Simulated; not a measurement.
Valence configurations of Pa I (all share [Rn]). Calculated with a radial shooting solver on a logarithmic mesh with Libxc functionals: scalar-relativistic Kohn-Sham, r2SCAN, spin-polarised, spherical densities, finite nucleus; open shells are filled with parallel spins first (spin-orbit coupling, left out, can overturn this in heavy ions); meta-GGA in the generalised Kohn-Sham scheme; Fermi nuclear charge, rms radius 5.6995 fm. Energies are relative to 5f2 6d1 7s2; eigenvalues in eV for spin up.

valence      E (eV)  moment (Bohr magnetons)   e(5f)   e(6d)   e(7p)   e(7s)
5f2 6d1 7s2   0.000                        3  -2.703  -2.735       -  -4.495
5f2 6d2 7s1   0.386                        5  -1.652  -2.389       -  -4.477
5f3 7s2       0.703                        3  -0.526       -       -  -3.957
5f1 6d2 7s2   0.810                        3  -5.268  -3.685       -  -5.000
5f2 7s2 7p1   1.710                        3  -4.974       -  -2.251  -5.653
6d3 7s2       3.325                        3       -  -4.647       -  -5.411
5f3 6d1 7p1   4.551                        5  -1.043  -2.594  -1.782       -
5f4 6d1       5.846                        5  -0.190  -2.389       -       -

NIST lists [Rn] 5f2 6d1 7s2 as the ground configuration; this level of theory agrees among the configurations tried. The energies are those of spherical high-spin densities, not of single terms. No valid solution was reached for [Rn] 5f3 6d1 7s1; [Rn] 5f3.5 7s1.5.

Cost: 10 timed runs behind this (2 unconverged or failed) lasted 0.27 to 3.7 s of wall time each (median 0.3 s), on one thread (processor not recorded).
